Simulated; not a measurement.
Spin polarisation of the 6p3 shell in Po+. Start: [Hg] 6p(up 1.5, down 1.5); electrons of 6p are moved from spin down to spin up, other shells keep equal spins. Calculated with a radial shooting solver on a logarithmic mesh with Libxc functionals: non-relativistic Kohn-Sham, PBE, spin-polarised, spherical densities, point nucleus.

moment (Bohr magnetons)	E - E(0) (eV)	e(6p up) (eV)	e(6p down) (eV)	6s down minus up (eV)	5d down minus up (eV)
0	0.000	-12.981	-12.981	0.000	0.000
0.75	-0.096	-13.220	-12.708	0.490	0.079
1.5	-0.385	-13.429	-12.401	0.984	0.159
2.25	-0.868	-13.609	-12.059	1.483	0.241
3	-1.547	-13.759	-11.689	1.981	0.327

At moment 3 the spin-polarisation energy is -1.547 eV and the 6p exchange splitting 2.070 eV, that is 0.690 eV per Bohr magneton; E = -I m^2/4 would give I = 0.687 eV.

Run times: 5 timed runs behind this needed 0.29 to 0.34 s of wall time each (median 0.34 s), on one thread (processor not recorded).
